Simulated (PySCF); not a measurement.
Species: 1,2,3-tricyanobenzene, C₉H₃N₃.
Bonds: N1–C2 (triple), C2–C3, C3–C4 (aromatic), C4–C5 (aromatic), C5–C6 (aromatic), C6–C7 (aromatic), C7–C8, C8–N9 (triple), C7–C10 (aromatic), C10–C11, C11–N12 (triple), C3–C10 (aromatic). Hydrogens: H13 on C4; H14 on C5; H15 on C6.

The same species was optimised twice, with GFN2-xTB and with PBE0-D3(BJ)/def2-SVP (PySCF), and the same property calculations (PySCF, gas phase) were run on both structures.

```json
{"coordinate": "C7–C8 (Å)", "GFN2-xTB": "1.417", "PBE0-D3(BJ)/def2-SVP": "1.431", "change": "+0.014"}
{"coordinate": "C2–C3 (Å)", "GFN2-xTB": "1.417", "PBE0-D3(BJ)/def2-SVP": "1.431", "change": "+0.014"}
{"coordinate": "C8≡N9 (Å)", "GFN2-xTB": "1.145", "PBE0-D3(BJ)/def2-SVP": "1.158", "change": "+0.013"}
{"coordinate": "C11≡N12 (Å)", "GFN2-xTB": "1.145", "PBE0-D3(BJ)/def2-SVP": "1.158", "change": "+0.013"}
{"coordinate": "N1≡C2 (Å)", "GFN2-xTB": "1.145", "PBE0-D3(BJ)/def2-SVP": "1.158", "change": "+0.013"}
{"coordinate": "C10–C11 (Å)", "GFN2-xTB": "1.416", "PBE0-D3(BJ)/def2-SVP": "1.429", "change": "+0.013"}
{"coordinate": "C3–C10 (Å)", "GFN2-xTB": "1.403", "PBE0-D3(BJ)/def2-SVP": "1.410", "change": "+0.007"}
{"coordinate": "C7–C10 (Å)", "GFN2-xTB": "1.403", "PBE0-D3(BJ)/def2-SVP": "1.410", "change": "+0.007"}
{"coordinate": "C6–C7 (Å)", "GFN2-xTB": "1.394", "PBE0-D3(BJ)/def2-SVP": "1.400", "change": "+0.006"}
{"coordinate": "C3–C4 (Å)", "GFN2-xTB": "1.394", "PBE0-D3(BJ)/def2-SVP": "1.400", "change": "+0.006"}
{"coordinate": "C4–C5 (Å)", "GFN2-xTB": "1.385", "PBE0-D3(BJ)/def2-SVP": "1.391", "change": "+0.006"}
{"coordinate": "C5–C6 (Å)", "GFN2-xTB": "1.385", "PBE0-D3(BJ)/def2-SVP": "1.391", "change": "+0.006"}
{"coordinate": "C6–C7–C8 (°)", "GFN2-xTB": "120.0", "PBE0-D3(BJ)/def2-SVP": "119.4", "change": "-0.6"}
{"coordinate": "C8–C7–C10 (°)", "GFN2-xTB": "119.9", "PBE0-D3(BJ)/def2-SVP": "120.5", "change": "+0.6"}
{"coordinate": "C2–C3–C4 (°)", "GFN2-xTB": "120.0", "PBE0-D3(BJ)/def2-SVP": "119.5", "change": "-0.5"}
{"coordinate": "C2–C3–C10 (°)", "GFN2-xTB": "120.0", "PBE0-D3(BJ)/def2-SVP": "120.4", "change": "+0.4"}
{"coordinate": "C7–C8–N9 (°)", "GFN2-xTB": "178.8", "PBE0-D3(BJ)/def2-SVP": "178.4", "change": "-0.4"}
{"coordinate": "C4–C5–C6 (°)", "GFN2-xTB": "120.5", "PBE0-D3(BJ)/def2-SVP": "120.3", "change": "-0.2"}
{"coordinate": "C5–C6–C7 (°)", "GFN2-xTB": "120.1", "PBE0-D3(BJ)/def2-SVP": "120.2", "change": "+0.1"}
{"coordinate": "C3–C4–C5 (°)", "GFN2-xTB": "120.1", "PBE0-D3(BJ)/def2-SVP": "120.2", "change": "+0.1"}
```

Rotational constants: A = 1432, B = 910.2, C = 556.5 MHz (GFN2-xTB) against A = 1415, B = 890.7, C = 546.6 MHz (PBE0-D3(BJ)/def2-SVP). Point groups within 0.08 Å: C2v and C2v.

On the GFN2-xTB structure: HOMO (eV) -8.91 [PBE0/pcSseg-1]; LUMO (eV) -3.12 [PBE0/pcSseg-1]; dipole (D) 7.69 [PBE0/pcSseg-1]; GIAO shielding of N1/N9 (mean) (ppm) -68.3 [PBE0/pcSseg-1]; GIAO shielding of C2/C8 (mean) (ppm) 66.7 [PBE0/pcSseg-1]; GIAO shielding of C3/C7 (mean) (ppm) 62.9 [PBE0/pcSseg-1]; GIAO shielding of C4/C6 (mean) (ppm) 43.8 [PBE0/pcSseg-1]; GIAO shielding of C5 (ppm) 49.3 [PBE0/pcSseg-1]; GIAO shielding of C10 (ppm) 60.2 [PBE0/pcSseg-1]; GIAO shielding of C11 (ppm) 68.3 [PBE0/pcSseg-1]; GIAO shielding of N12 (ppm) -79.2 [PBE0/pcSseg-1].

Problem. What do these properties become on the PBE0-D3(BJ)/def2-SVP structure?

Solution. 
```tsv
property	level	on GFN2-xTB	on PBE0-D3(BJ)/def2-SVP	change
HOMO (eV)	PBE0/pcSseg-1	-8.91	-8.90	+0.01
LUMO (eV)	PBE0/pcSseg-1	-3.12	-3.17	-0.05
dipole (D)	PBE0/pcSseg-1	7.69	7.69	0.00
energy, GFN2-xTB geometry as zero (kcal/mol)	PBE0/pcSseg-1	0.0	-0.5	-0.5
GIAO shielding of N1/N9 (mean) (ppm)	PBE0/pcSseg-1	-68.3	-73.9	-5.6
GIAO shielding of C2/C8 (mean) (ppm)	PBE0/pcSseg-1	66.7	64.3	-2.4
GIAO shielding of C3/C7 (mean) (ppm)	PBE0/pcSseg-1	62.9	60.7	-2.2
GIAO shielding of C4/C6 (mean) (ppm)	PBE0/pcSseg-1	43.8	41.8	-2.0
GIAO shielding of C5 (ppm)	PBE0/pcSseg-1	49.3	47.5	-1.8
GIAO shielding of C10 (ppm)	PBE0/pcSseg-1	60.2	58.7	-1.5
GIAO shielding of C11 (ppm)	PBE0/pcSseg-1	68.3	66.1	-2.2
GIAO shielding of N12 (ppm)	PBE0/pcSseg-1	-79.2	-85.0	-5.8
```

The heavy atoms differ by 0.025 Å rms after alignment. Among bonds between heavy atoms N1≡C2, C2–C3, C7–C8, C8≡N9, C10–C11 and C11≡N12 change most and about equally (+0.013 to +0.014 Å). Changes are differences of the printed values. Neither structure is proved a minimum here.

Wall times with 15 atoms in the input: PBE0/pcSseg-1 NMR shielding (2 runs), 12 to 44 s each on 1 to 2 threads; PBE0-D3(BJ)/def2-SVP geometry optimisation, 44 s on 2 threads. They ran on AMD EPYC 9R45 (where recorded). This isn't a like-for-like benchmark. Some hosts were shared with other jobs, which can slow a run.
